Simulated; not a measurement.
Q: Coherent X-ray form factor from a spherical all-electron density. Calculated with a radial shooting solver on a logarithmic mesh with Libxc functionals: Dirac Kohn-Sham, BLYP, spin-unpolarised, spherical densities, point nucleus.

sin(theta)/lambda (1/angstrom),f0 (electrons)
0.05,99.064
0.1,96.423
0.15,92.502
0.2,87.829
0.25,82.879
0.3,77.998
0.4,69.154
0.5,61.833
0.6,55.853
0.8,46.752
1,40.136
1.25,33.891
1.5,28.876
2,21.153

The species is in the configuration that NIST lists as its ground one. Which atom or ion scatters so?

A: The nobelium ion No2+, [Rn] 5f14. Extrapolating in s^2 from the first two rows gives f0(0) = 99.9, near the electron count 100; among species with that count, the fall with angle is slower the higher Z, and the table is that of Z = 102; from so few rows the species is fixed only to a neighbour or two.

The calculation behind this needed 0.3 s of wall time on one thread of Arm Neoverse N1. The host was shared with other jobs, which can slow a run.
